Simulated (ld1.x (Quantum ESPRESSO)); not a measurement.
**What the settings do to the ultrasoft potential of uranium (U)**

Base potential:

uranium, ultrasoft, made with ld1.x (Quantum ESPRESSO) 7.5 (PW91, scalar-relativistic). Core [Xe] 4f14 5d10, reference 5f2 6s2 6p6 6d2 7s2 7p0. Waves: 6s (bound): rcut 2.15, rcutus 2.80 bohr; 7s (bound): rcut 2.15, rcutus 2.80 bohr; 6p (bound): rcut 2.30, rcutus 2.60 bohr; 7p (bound, empty): rcut 2.30, rcutus 2.60 bohr; 6d (bound): rcut 2.05, rcutus 2.80 bohr; 6d channel at 1.2 Ry: rcut 2.05, rcutus 2.80 bohr; 5f (bound): rcut 0.90, rcutus 1.15 bohr; 5f channel at 3.6 Ry: rcut 0.90, rcutus 1.15 bohr. Local part: all-electron potential smoothed inside 0.95 bohr (lloc = -1). Core correction: a·sin(br)/r model core inside 0.60 bohr. Augmentation charge: PSQ, inside the norm-conserving radii.

All-electron outer shells of the reference configuration (PW91, scalar-relativistic, ld1.x):

```csv
shell,level (eV),outermost node (bohr),outermost maximum (bohr)
5p,-211.80,0.41,0.71
5d,-103.28,0.43,0.79
6s,-50.69,0.78,1.34
6p,-25.34,0.88,1.59
5f,-6.38,0.44,1.04
7s,-4.64,1.73,3.37
6d,-3.14,1.07,2.29
7p,-1.26,2.17,4.73
```

Cutoffs, loose and tight: the cutoffs (Ry, on a coarse ladder) from which the occupation-weighted sum of valence levels, in a spherical-Bessel basis at the reference potential, stays within 10 and 1 mRy of its value at 400 Ry. They do not see the model core or the augmentation charge, which bear on the density cutoff. Test errors are all-electron minus pseudo excitation energies from the reference, over the configurations 5f3 6s2 6p6 6d1 7s2 7p0; 5f3 6s2 6p6 6d1 7s1 7p0; 5f3 6s2 6p6 6d1 7s0 7p0; 5f2 6s2 6p6 6d2 7s1 7p0; 5f3 6s2 6p6 6d2 7s0 7p0; 5f3 6s2 6p5 6d1 7s2 7p0; 5f2 6s2 6p6 6d1 7s2 7p0. A dash means not determined; rows that change the core or the reference have their own tests.

A true bound ghost makes a file unfit for plane-wave use even where its test errors are small: the radial tests pick states by their node count and pass the ghost by. Where a test does run into it, the solver fails or the error is huge.

Cutoffs are not given where the Bessel-basis levels miss the radial ones by over 6 mRy, ghosts where they miss by over 20 mRy; a channel whose overlap is not positive is not tested.

A file whose overlap is not positive is unfit for use, and its test errors describe a broken file.

```tsv
change	outcome	bound ghosts	largest test error (meV)
base	generated, overlap not positive	not determined (overlap not positive)	test run stopped at test 1 of 7 (negative rho)
waves 6p (bound): rcut 1.62, rcutus 1.72 bohr; 7p (bound): rcut 1.62, rcutus 1.72 bohr	generated, overlap not positive	p (s, d not tested, overlap not positive)	test run stopped at test 3 of 7 (negative rho), 2 before it not solved
waves 6p (bound): rcut 1.86, rcutus 1.98 bohr; 7p (bound): rcut 1.86, rcutus 1.98 bohr	generated, overlap not positive	p (s, d not tested, overlap not positive)	test run stopped at test 3 of 7 (negative rho), 2 before it not solved
waves 6p (bound): rcut 2.08, rcutus 2.20 bohr; 7p (bound): rcut 2.08, rcutus 2.20 bohr	failed: chargeps: negative rho	–	–
waves 6p (bound): rcut 2.28, rcutus 2.42 bohr; 7p (bound): rcut 2.28, rcutus 2.42 bohr	generated, overlap not positive	p (s, d not tested, overlap not positive)	test run stopped at test 1 of 7 (negative rho)
waves 6p (bound): rcut 2.30, rcutus 2.72 bohr; 7p (bound): rcut 2.30, rcutus 2.72 bohr	generated, overlap not positive	not determined (overlap not positive)	test run stopped at test 3 of 7 (negative rho), 2 before it not solved
waves 6p (bound): rcut 2.30, rcutus 2.92 bohr; 7p (bound): rcut 2.30, rcutus 2.92 bohr	failed: chargeps: negative rho	–	–
waves 6p (bound): rcut 2.30, rcutus 3.10 bohr; 7p (bound): rcut 2.30, rcutus 3.10 bohr	generated, overlap not positive	not determined (overlap not positive)	test run stopped at test 4 of 7 (negative rho), 3 before it not solved
waves 6p (bound): rcut 2.30, rcutus 3.34 bohr; 7p (bound): rcut 2.30, rcutus 3.34 bohr	generated, overlap not positive	not determined (overlap not positive)	test run stopped at test 1 of 7 (negative rho)
waves 6p (bound): rcut 2.30, rcutus 3.58 bohr; 7p (bound): rcut 2.30, rcutus 3.58 bohr	generated, overlap not positive	not determined (overlap not positive)	test run stopped at test 4 of 7 (negative rho), 3 before it not solved
waves 6p (bound): rcut 2.30, rcutus 3.88 bohr; 7p (bound): rcut 2.30, rcutus 3.88 bohr	generated, overlap not positive	p (s, d not tested, overlap not positive)	test run stopped at test 1 of 7 (negative rho)
```

Reading the sweep of the p radius (base included, trends over the rows without a ghost): Bound ghosts are found at 1.72, 1.98, 2.42, 3.88 bohr. Every judged row has one, so this setting neither creates nor removes them. The generation fails at 2.2, 2.92 bohr.

Time and hardware: 11 timed runs behind this (2 unconverged or failed) lasted 0.8 to 6.2 s of wall time each (median 4.1 s), on one thread (processor not recorded).
